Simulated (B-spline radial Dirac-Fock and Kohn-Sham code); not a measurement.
## Scattering functions of Ra⁷²⁺

System: the Ra⁷²⁺ ion, 1s2 2s2 2p6 3s2 3p4.

Calculated with a radial atomic solver, using Dirac-Fock orbitals of the configuration average with a finite nucleus. f₀ is the Fourier transform of the spherical electron density, S the Waller-Hartree incoherent function, and s = sin θ/λ. The electron scattering factor follows from the Mott-Bethe formula f_e = 0.023934 Å⁻¹·(Z − f₀)/s².

| s (Å⁻¹) | f₀ | S | f_e (Å) |
| --- | --- | --- | --- |
| 0 | 16.000 | 0.000 | – |
| 0.05 | 15.997 | 0.004 | 689.331 |
| 0.1 | 15.987 | 0.016 | 172.357 |
| 0.15 | 15.970 | 0.036 | 76.621 |
| 0.2 | 15.947 | 0.064 | 43.113 |
| 0.25 | 15.917 | 0.100 | 27.604 |
| 0.3 | 15.880 | 0.143 | 19.179 |
| 0.35 | 15.837 | 0.194 | 14.099 |
| 0.4 | 15.788 | 0.252 | 10.802 |
| 0.45 | 15.733 | 0.318 | 8.541 |
| 0.5 | 15.671 | 0.390 | 6.924 |
| 0.6 | 15.530 | 0.555 | 4.818 |
| 0.7 | 15.366 | 0.745 | 3.548 |
| 0.8 | 15.181 | 0.957 | 2.723 |
| 0.9 | 14.976 | 1.188 | 2.158 |
| 1 | 14.753 | 1.437 | 1.753 |
| 1.1 | 14.513 | 1.700 | 1.454 |
| 1.2 | 14.258 | 1.975 | 1.226 |
| 1.4 | 13.712 | 2.549 | 0.907 |
| 1.6 | 13.129 | 3.139 | 0.700 |
| 1.8 | 12.524 | 3.729 | 0.558 |
| 2 | 11.912 | 4.304 | 0.455 |
| 2.5 | 10.428 | 5.627 | 0.297 |
| 3 | 9.112 | 6.742 | 0.210 |
| 3.5 | 8.030 | 7.664 | 0.156 |
| 4 | 7.177 | 8.433 | 0.121 |
| 5 | 5.980 | 9.674 | 0.079 |
| 6 | 5.129 | 10.681 | 0.055 |

f₀ starts at the number of electrons, 16, and has fallen to half at s ≈ 3.52 Å⁻¹. The sum of ⟨r²⟩ over the electrons is 0.1817 bohr². For an ion f_e diverges as s goes to zero, because of the net charge.
